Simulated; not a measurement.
Breaking a bond: ClLi, triplet (an excited spin state: the ground state is a singlet).

Methods: ROCCSD(T) = CCSD(T) on ROHF/cc-pVDZ, frozen core; UKS-B3LYP = unrestricted B3LYP/cc-pVDZ run with an electronic-structure code; UCCSD(T) = CCSD(T) on UHF/cc-pVDZ, frozen core; UCCSDT(Q) = CCSDT(Q) on UHF/cc-pVDZ, frozen core.

Energies are in kJ/mol, each relative to the lowest point of its own curve between 3.71 and 5.11 Å, where full CI is lowest.

```csv
R / Å,ROCCSD(T),UKS-B3LYP,UCCSD(T),UCCSDT(Q)
1.64,283.3,267.4,283.3,282.8
1.78,163.2,152.7,163.2,162.8
1.90,100.8,93.5,100.8,100.4
2.01,64.1,59.0,64.1,63.7
2.10,43.8,40.1,43.8,43.4
2.17,32.3,29.6,32.3,32.0
2.27,20.8,19.0,20.8,20.4
2.34,15.1,13.8,15.1,14.8
2.41,11.0,10.0,11.0,10.7
2.47,8.4,7.6,8.4,8.1
2.62,4.4,3.9,4.4,4.1
2.72,3.0,2.5,3.0,2.7
2.90,1.8,1.3,1.8,1.5
3.11,1.2,[?],1.2,1.1
3.33,1.0,[?],1.0,[?]
3.71,0.5,[?],0.5,0.5
4.03,0.3,0.0,0.3,[?]
4.57,0.0,[?],0.0,0.0
5.11,0.0,0.4,0.0,0.0
5.72,0.2,0.7,0.2,0.2
6.63,0.5,1.0,0.5,0.5
7.81,0.8,1.3,0.8,0.8
```

Question: Some entries are withheld; supply them.

Answer: 
- 3.11, UKS-B3LYP: 0.7
- 3.33, UKS-B3LYP: 0.4
- 3.33, UCCSDT(Q): 0.8
- 3.71, UKS-B3LYP: 0.1
- 4.03, UCCSDT(Q): 0.2
- 4.57, UKS-B3LYP: 0.1

No counterpoise correction is applied, so in this small basis the very shallow well may be largely basis-set superposition error.
